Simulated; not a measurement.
Exchange energies: the exact (Fock) value of the Kohn-Sham orbitals and density-functional approximations, as 100 (|E| - |E exact|)/|E exact|, negative where the magnitude is too small. Species: Ga3+ [Ar] 3d10; Bi47+ [Kr]; Ge4+ [Ar] 3d10; Fr [Rn] 7s1; Lr+ [Rn] 5f14 7s2. All-electron calculation, non-relativistic Kohn-Sham, exchange-only LDA, spin-polarised, spherical densities, point nucleus. Program: a radial shooting solver on a logarithmic mesh with Libxc functionals. Every spin shell is full or empty, so the densities are truly spherical. Functionals are evaluated on that one density, not self-consistently.

functional,Ga3+,Bi47+,Ge4+,Fr,Lr+
exact (hartree),-72.6511,-273.393,-76.2220,-394.155,-519.408
LDA,-5.77,-4.76,-5.78,-3.70,-3.35
PBE,-0.27,-0.41,-0.35,-0.37,-0.29
PW86,+0.27,-0.23,+0.16,-0.45,-0.43
OPTX,+0.94,+1.42,+0.91,+1.94,+2.23
WC,-0.89,-0.83,-0.96,-0.63,-0.52
APBE,+0.62,+0.31,+0.53,+0.19,+0.23
TASK,-2.43,-2.15,-2.41,-1.79,-1.63
MVS,+0.13,-0.03,+0.09,+0.03,+0.04

Time and hardware: 5 timed runs behind this took 0.16 to 0.36 s of wall time each (median 0.17 s), on one thread (processor not recorded).
